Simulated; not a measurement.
```yaml
crystal:
  periodic: [false, false, false]
  atoms:
    - {symbol: C, position_ang: [0.690827, -0.175355, -1.595075]}
    - {symbol: C, position_ang: [0.091168, -0.179397, -2.912991]}
    - {symbol: C, position_ang: [-1.967874, 1.236027, -0.235572]}
    - {symbol: C, position_ang: [-2.489610, -0.024486, 0.264031]}
    - {symbol: C, position_ang: [1.163941, 2.861247, 1.323349]}
    - {symbol: C, position_ang: [0.596440, 4.166632, 1.053193]}
    - {symbol: C, position_ang: [-0.224930, -3.213650, -0.394333]}
    - {symbol: C, position_ang: [0.699380, -3.679089, 0.626021]}
    - {symbol: Cl, position_ang: [-0.085257, -0.920264, 2.694159]}
    - {symbol: Cl, position_ang: [3.558933, -1.329305, 1.509157]}
    - {symbol: Fe, position_ang: [1.643377, -0.243991, 1.437892]}
    - {symbol: N, position_ang: [1.121677, -0.209770, -0.507994]}
    - {symbol: N, position_ang: [-1.519113, 2.246611, -0.625776]}
    - {symbol: N, position_ang: [1.565348, 1.772081, 1.477700]}
    - {symbol: N, position_ang: [-0.969802, -2.814486, -1.206882]}
    - {symbol: H, position_ang: [0.873348, -0.182466, -3.698219]}
    - {symbol: H, position_ang: [-0.542900, 0.723218, -3.031793]}
    - {symbol: H, position_ang: [-0.532538, -1.094285, -3.004655]}
    - {symbol: H, position_ang: [-1.925807, -0.311258, 1.180603]}
    - {symbol: H, position_ang: [-2.341405, -0.834048, -0.480459]}
    - {symbol: H, position_ang: [-3.567899, 0.066673, 0.498438]}
    - {symbol: H, position_ang: [1.359144, 4.832553, 0.603879]}
    - {symbol: H, position_ang: [0.216311, 4.633427, 1.984159]}
    - {symbol: H, position_ang: [-0.242071, 4.022832, 0.336091]}
    - {symbol: H, position_ang: [0.343476, -3.337084, 1.620163]}
    - {symbol: H, position_ang: [1.704155, -3.228768, 0.477981]}
    - {symbol: H, position_ang: [0.781681, -4.783619, 0.606942]}
basis:
  gaussian: {orbitals: cc-pVDZ, final_grid: {core_spheres: 8, valence_spheres: 7, degree: 23}}
magnetization: {spin_polarized: false, initial_magnetization: 6}
hamiltonian: {xc: {name: B3LYP}}
output: {forces: true}
```

```sh
$ dft run in.yaml --threads 2 --pin off --events-out ev --progress --plain --max-ram 22528MiB --backend cuda --devices 0, --max-vram 18GiB
```

It prints (some lines left out):

```
Functional definition: B3LYP
2975 factors; integrals over basis functions are off by at most 1.2e-3 eV
mean field evaluation 1: about -73860.1118 eV, gradient 1.0e2 eV
mean field evaluation 2: about -73860.8563 eV, gradient 1.0e2 eV
mean field evaluation 4: about -73520.3013 eV, gradient 3.9e2 eV
mean field evaluation 8: about -73887.0904 eV, gradient 9.5e-1 eV
mean field evaluation 16: about -73887.1334 eV, gradient 1.6e-1 eV
mean field evaluation 32: about -73887.1341 eV, gradient 9.0e-4 eV
mean field evaluation 64: about -73887.1268 eV, gradient 4.8e-2 eV
mean field evaluation 96: about -73887.1155 eV, gradient 6.6e-2 eV
mean field evaluation 128: about -73887.1331 eV, gradient 1.6e-2 eV
mean field -73887.13405516 eV, -2715.3020940287 hartree, gradient 1.6e-8 eV, S^2 12.000000; 12 other end points of the search recorded, 0 dependent functions left out
reference -73887.13458720 eV, -2715.3021135810 hartree; 77, 71 occupied and 230, 236 virtual orbitals, 2975 factors
Total energy: -73887.13458720 eV, -2715.3021135810 hartree
Atom 0 at     0.690827    -0.175355    -1.595075 Å, force    -0.752854     0.545933    -2.362412 eV/Å
Atom 1 at     0.091168    -0.179397    -2.912991 Å, force    -0.042013    -0.205550     0.199706 eV/Å
Atom 2 at    -1.967874     1.236027    -0.235572 Å, force     0.445675     1.141417    -0.448434 eV/Å
Atom 3 at    -2.489610    -0.024486     0.264031 Å, force    -0.097773    -0.435829     0.190193 eV/Å
Atom 4 at     1.163941     2.861247     1.323349 Å, force    -1.045641     1.962879    -0.501546 eV/Å
Atom 5 at     0.596440     4.166632     1.053193 Å, force     0.205244    -0.174430     0.053438 eV/Å
Atom 6 at    -0.224930    -3.213650    -0.394333 Å, force    -0.802845     0.446709    -0.913086 eV/Å
Atom 7 at     0.699380    -3.679089     0.626021 Å, force     0.283545    -0.091831     0.367095 eV/Å
Atom 8 at    -0.085257    -0.920264     2.694159 Å, force     0.335642    -0.060763     0.210559 eV/Å
Atom 9 at     3.558933    -1.329305     1.509157 Å, force    -0.256408     0.172227     0.198101 eV/Å
Atom 10 at     1.643377    -0.243991     1.437892 Å, force    -0.139224     0.932456    -1.007501 eV/Å
Atom 11 at     1.121677    -0.209770    -0.507994 Å, force     1.056439    -0.383482     3.107173 eV/Å
Atom 12 at    -1.519113     2.246611    -0.625776 Å, force    -0.531817    -0.995773     0.355983 eV/Å
Atom 13 at     1.565348     1.772081     1.477700 Å, force     0.957604    -2.693945     0.492437 eV/Å
Atom 14 at    -0.969802    -2.814486    -1.206882 Å, force     0.685910    -0.472685     0.780221 eV/Å
Atom 15 at     0.873348    -0.182466    -3.698219 Å, force    -0.133867     0.017431    -0.046155 eV/Å
Atom 16 at    -0.542900     0.723218    -3.031793 Å, force     0.176365    -0.226228     0.073389 eV/Å
Atom 17 at    -0.532538    -1.094285    -3.004655 Å, force    -0.040684     0.126477    -0.308209 eV/Å
Atom 18 at    -1.925807    -0.311258     1.180603 Å, force    -0.315494     0.139391    -0.350016 eV/Å
Atom 19 at    -2.341405    -0.834048    -0.480459 Å, force    -0.050356     0.240179     0.158183 eV/Å
Atom 20 at    -3.567899     0.066673     0.498438 Å, force     0.221744    -0.003278    -0.034346 eV/Å
Atom 21 at     1.359144     4.832553     0.603879 Å, force    -0.119019     0.146236    -0.013955 eV/Å
Atom 22 at     0.216311     4.633427     1.984159 Å, force    -0.056530     0.131140    -0.093473 eV/Å
Atom 23 at    -0.242071     4.022832     0.336091 Å, force     0.260166     0.002093     0.221945 eV/Å
Atom 24 at     0.343476    -3.337084     1.620163 Å, force     0.056541    -0.250342    -0.284340 eV/Å
Atom 25 at     1.704155    -3.228768     0.477981 Å, force    -0.296859    -0.233341    -0.070018 eV/Å
Atom 26 at     0.781681    -4.783619     0.606942 Å, force    -0.003491     0.222908     0.025068 eV/Å
Dipole moment:    -0.257119     0.183951    -0.220186 e Å
```

It took 22 s on 2 threads of AMD EPYC 7R13 on a shared host and a share (18 GiB) of an NVIDIA H100 80GB HBM3, peak host memory 1.2 GiB.

B3LYP takes the VWN-RPA correlation.

With spin_polarized false and unpaired electrons the run is restricted open-shell.
